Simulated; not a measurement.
Reactions of C4H10S, SMILES `CCCCS`.

Calculated with an electronic-structure code (gas phase, PBE0-D4/def2-TZVP geometries, no zero-point term in ΔE). CBS: MP2 limit from def2 TZ/QZ plus the TZ coupled-cluster correction, frozen cores. This one scheme is used for every species. DFT in def2-TZVPP. def2 core potentials past Kr. For Br, Sn outer-core shells are correlated without core-valence functions, which leaves a few kJ/mol of doubt a bond. Scalar relativity is left out up to krypton. One conformer a species, not always the lowest.

```
                                          reaction  CCSD/CBS(def2) (kJ/mol)  r2SCAN-D4 (kJ/mol)  HF/CBS(def2) (kJ/mol)  CCSD(T)/CBS(def2) (kJ/mol)
`CCCCS` + `C[NH][AlH2]` → `CC[N](C)[AlH2]` + `CCS`                       29                  23                     35                          27
                     `CCCCS` + H–F → `FCCCS` + CH₄                       34                  18                     13                          35
                     `CCCCS` + H₂O → `OCCCS` + CH₄                       43                  33                     29                          44
`CCCCS` + `[OH][Sn][Br]` → `C[O][Sn][Br]` + `CCCS`                       47                  42                     42                          46
                    `CCCCS` + HCl → `CCCCCl` + H₂S                        7                   6                      3                           8
                  `CCCCS` + CH₃SH → `CCCCSC` + H₂S                       -8                  -9                      2                          -9
                   `CCCCS` + `BO` → `BOCCS` + `CC`                       40                  35                     29                          41
```

Largest T1 diagnostic: 0.015, for `C[O][Sn][Br]`.

Wall-clock times of runs on species here (2 to 18 atoms): PBE0-D4/def2-TZVPP single point (20 runs), 0.15 to 4.6 s each on 2 to 4 threads, plus one NVIDIA H100 GPU for one of the runs; PBE0-D4/def2-TZVP vibrational analysis (17 runs), 0.8 s to 4.7 min each on 2 to 4 threads. They ran on various AMD EPYC, Arm Neoverse and Intel Xeon processors (where recorded). Some hosts and some GPUs were shared with other jobs. The program was a development build.
